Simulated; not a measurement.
`CSC#C[SeH]` and `OC#C[SeH]` differ in one atom or group.

PBE0-D4/def2-TZVP geometries, multiplicity 1. Each molecule was computed in one conformer, which needn't be the lowest.

Scalar relativity is left out up to krypton.

```
                                          property  `CSC#C[SeH]`
              HOMO–LUMO gap (PBE0/def2-TZVPP) / eV          6.24
             HOMO–LUMO gap (B3LYP/def2-TZVPP) / eV          5.77
    size of the dipole moment (PBE/def2-TZVPP) / D          1.57
             LUMO energy (ωB97M-V/def2-TZVPP) / eV          1.65
    zero-point energy (PBE0-D4/def2-TZVP) / kJ/mol         148.0
size of the dipole moment (ωB97M-V/def2-TZVPP) / D          1.60
```

Q: What does the change do to each property? (Best estimate.)

A: Computed: 
```csv
property,`OC#C[SeH]`,shift
HOMO–LUMO gap (PBE0/def2-TZVPP) / eV,6.42,0.18
HOMO–LUMO gap (B3LYP/def2-TZVPP) / eV,5.92,0.15
size of the dipole moment (PBE/def2-TZVPP) / D,1.90,0.33
LUMO energy (ωB97M-V/def2-TZVPP) / eV,1.80,0.15
zero-point energy (PBE0-D4/def2-TZVP) / kJ/mol,82.7,-65.3
size of the dipole moment (ωB97M-V/def2-TZVPP) / D,1.90,0.30
```

With PBE0 the HOMO rises by 0.11 eV and the LUMO rises by 0.30 eV, so the gap widens by about 0.19 eV. PBE moves the HOMO by 0.14 eV and ωB97M-V by 0.06 eV. The zero-point energy changes by -65.3 kJ/mol with -9 modes. Dipoles are sizes alone; their direction can turn.

B3LYP here is the variant with VWN-RPA as its local correlation; programs differ in this.

Spin–orbit coupling is left out; it splits and shifts lone-pair levels of the heavy atoms by tenths of an eV.

Positive LUMOs are unbound, so they and the gaps depend on the basis.

Wall times of runs on species here (6 to 9 atoms): PBE0-D4/def2-TZVPP single point (2 runs), 2.2 to 3.3 s each; B97M-V/def2-TZVPP single point (2 runs), 5.5 to 9.5 s each; wB97M-V/def2-TZVPP single point (2 runs), 7 to 12 s each; PBE0-D4/def2-TZVP relaxation (2 runs), 21 to 37 s each; PBE0-D4/def2-TZVP vibrational analysis (2 runs), 66 s to 2.4 min each. They ran on 2 to 4 threads of AMD EPYC 7B13 (where recorded). Some hosts were shared with other jobs. The program was a development build.
